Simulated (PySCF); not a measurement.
Someone meant to run PBE0/6-31G, IEF-PCM(water) (PySCF) on Br2Si, charge +1, doublet, geometry from GFN2-xTB (a state made from the parent by changing its charge; the spin is typed, not shown lowest).

The PySCF input:
```python
from pyscf import gto, scf, dft, solvent

mol = gto.Mole()
mol.atom = '''
    Si    0.010907    0.010678    0.779757
    Br    1.077555   -1.634167   -0.148706
    Br   -1.081918    1.629896   -0.163197
'''
mol.basis = '6-31g'
mol.charge = 1
mol.spin = 1
mol.verbose = 4
mol.build()

mf = dft.UKS(mol)
mf.xc = 'pbe0'
mf = mf.PCM()
mf.with_solvent.method = 'IEFPCM-SMD'
mf.with_solvent.eps = 78.3553
mf.kernel()
```

The log (banner, timings and long lists left out):

```
DIIS = <class 'pyscf.scf.diis.CDIIS'>
diis_start_cycle = 1
diis_space = 8
diis_damp = 0
SCF conv_tol = 1e-09
SCF conv_tol_grad = None
SCF max_cycles = 50
direct_scf = True
direct_scf_tol = 1e-13
number electrons alpha = 42  beta = 41
XC library pyscf.dft.libxc version 7.1.2
    S. Lehtola, C. Steigemann, M. J. T. Oliveira, and M. A. L. Marques,  SoftwareX 7, 1–5 (2018)
XC functionals = pbe0
    C. Adamo and V. Barone,  J. Chem. Phys. 110, 6158 (1999)
    M. Ernzerhof and G. E. Scuseria,  J. Chem. Phys. 110, 5029 (1999)
radial grids:
    Treutler-Ahlrichs [JCP 102, 346 (1995); DOI:10.1063/1.469408] (M4) radial grids

becke partition: Becke, JCP 88, 2547 (1988); DOI:10.1063/1.454033
pruning grids: <function nwchem_prune>
grids dens level: 3
symmetrized grids: False
atomic radii adjust function: <function treutler_atomic_radii_adjust>
small_rho_cutoff = 0
******** <class 'pyscf.solvent.pcm.PCM'> (In testing) ********

WARN: PCM is an experimental feature. It is still in testing.
Features and APIs may be changed in the future.

lebedev_order = 29 (302 grids per sphere)
eps = 78.3553
frozen = False
Set gradient conv threshold to 3.16228e-05
tot grids = 60032
Traceback (most recent call last):
  File "input.py", line 20, in <module>
  File "<string>", line 2, in kernel
  File "site-packages/pyscf/scf/hf.py", line 2099, in scf
  File "site-packages/pyscf/scf/hf.py", line 132, in kernel
  File "site-packages/pyscf/solvent/_attach_solvent.py", line 88, in get_veff
  File "site-packages/pyscf/solvent/ddcosmo.py", line 764, in kernel
  File "site-packages/pyscf/solvent/pcm.py", line 470, in _get_vind
  File "site-packages/pyscf/solvent/pcm.py", line 445, in build
RuntimeError: Unknown implicit solvent model: IEFPCM-SMD
```

**Question.** Why isn't this the intended calculation, and what should change?

**Answer.** The model's name is misspelt. The program stops before any SCF cycle: `RuntimeError: Unknown implicit solvent model: IEFPCM-SMD`. Mend: 'IEF-PCM'.
```diff
 mf = mf.PCM()
-mf.with_solvent.method = 'IEFPCM-SMD'
+mf.with_solvent.method = 'IEF-PCM'
 mf.with_solvent.eps = 78.3553
```
The mended run converges to -5436.07301 Eh.
